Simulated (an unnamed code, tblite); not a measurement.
Spin states of Co(NO)(CO)3 (CoC₃NO₄), each relaxed with r2SCAN-D4/def2-SVP in the unnamed code. Electronic energies in the gas phase.

The 6-31G sets use Cartesian d functions. The xTB rows come from tblite. LC-ωPBE has ω = 0.4 bohr⁻¹. B3LYP takes the VWN-RPA correlation. HSE06 is defined as in plane-wave codes, on full-range PBE exchange.

Singlet geometry:

```csv
atom,x (Å),y (Å),z (Å)
Co1,-0.040,-0.063,0.147
N2,-0.431,-0.704,1.610
O3,-0.703,-1.157,2.635
C4,-1.390,0.734,-0.719
O5,-2.271,1.240,-1.254
C6,0.584,-1.242,-1.049
O7,0.980,-2.018,-1.795
C8,1.229,1.201,0.187
O9,2.042,2.008,0.239
```

Triplet geometry (Cs within 0.1 Å):

```xyz
9

Co    0.121    0.146    0.001
N     0.255    1.769   -0.779
O     0.993    2.683   -0.787
C     1.249   -1.173   -0.513
O     1.968   -2.007   -0.835
C    -1.454   -0.503   -0.678
O    -2.430   -0.950   -1.075
C    -0.239    0.048    1.771
O    -0.462   -0.013    2.895
```

Run but left out: HF/6-31G (singlet: restricted singlet, unstable in another Hartree–Fock run and untested here); HF/def2-SVP, MP2/def2-SVP, CCSD/def2-SVP, CCSD(T)/def2-SVP (flagged by the program: large difference); HF/def2-TZVP, PBE0-D4/def2-TZVP, MP2/def2-TZVP (singlet: restricted singlet, unstable towards broken spin symmetry).

Only these spin states were relaxed. Higher spins weren't run and may lie lower.

Question: Estimate which spin state lies lowest at each of these levels, and by how much: GFN1-xTB; GFN2-xTB; LDA (SPW92)/def2-TZVP; PBE-D4/def2-TZVP; BLYP-D4/def2-TZVP; r2SCAN-D4/def2-TZVP; B3LYP-D4/6-31G; HSE06-D4/def2-TZVP; LC-ωPBE/def2-TZVP.

Answer: 
```csv
level,triplet − singlet (kcal/mol),lowest of these
GFN1-xTB,51.0,singlet
GFN2-xTB,44.1,singlet
LDA (SPW92)/def2-TZVP,46.8,singlet
PBE-D4/def2-TZVP,37.3,singlet
BLYP-D4/def2-TZVP,34.5,singlet
r2SCAN-D4/def2-TZVP,31.5,singlet
B3LYP-D4/6-31G,21.1,singlet
HSE06-D4/def2-TZVP,20.4,singlet
LC-ωPBE/def2-TZVP,18.9,singlet
```

The xTB methods have no spin-polarisation term.

```
  state  donor atoms  mean metal–ligand distance (Å)  range (Å)  Mulliken spin on the metal (PBE0)
singlet            4                           1.755  1.64–1.79                                  0
triplet            4                           1.815  1.81–1.83                               1.22
```

⟨S²⟩ at PBE0-D4/def2-TZVP: singlet 0.00 (pure 0.00), triplet 2.08 (pure 2.00).

Cost (inputs of 9 atoms) on Intel Xeon 6975P-C, for example: B3LYP-D4/6-31G single point in the unnamed code (2 runs), 1.1 to 2.7 s each on 4 threads; PBE-D4/def2-TZVP single point in the unnamed code (2 runs), 1.9 to 3.8 s each on 4 threads; r2SCAN-D4/def2-TZVP single point in the unnamed code (2 runs), 3.6 to 7.5 s each on 4 threads; LC-wPBE/def2-TZVP single point in the unnamed code (2 runs), 3.6 to 14 s each on 4 threads; r2SCAN-D4/def2-SVP relaxation in the unnamed code (2 runs), 7.5 to 33 s each on 4 threads. The hosts were shared, and the unnamed code was a development build.
